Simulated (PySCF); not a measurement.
**Finite-field polarisability of Au(2+) (gold, charge +2)**

[Xe] 4f14 5d9, 2D determinant. Computed with PySCF 2.14 in aug-cc-pVTZ-PP with ECP60MDF, with a scalar-relativistic core potential. Frozen: 5s2 5p6. Energy changes in a uniform field (μhartree):

```
axis  F (au)        HF       MP2      CCSD   CCSD(T)
   x   0.005   -98.691  -102.487  -102.253  -103.202
   x    0.01  -394.854  -410.089  -409.147  -412.947
   z  0.0049  -100.455  -104.131  -103.766  -104.742
   z  0.0098  -401.896  -416.613  -415.151  -419.059
```

By symmetry the remaining axis equals x.

(1) Derive α along x at CCSD(T) from the two fields.

(2) And the mean polarisability at each level?

Spin-orbit coupling, absent here, splits the open shell strongly.

## Answers

(1) With ΔE = −αF²/2 − γF⁴/24, α = −(16 ΔE(F) − ΔE(2F))/(6F²) = 8.255 bohr³.

(2) The components xx, yy, zz at CCSD(T) are 8.255, 8.255, 8.724, the third axis being equal by symmetry to one of the two computed. Means: HF 8.052, MP2 8.356, CCSD 8.334, CCSD(T) 8.412 bohr³.
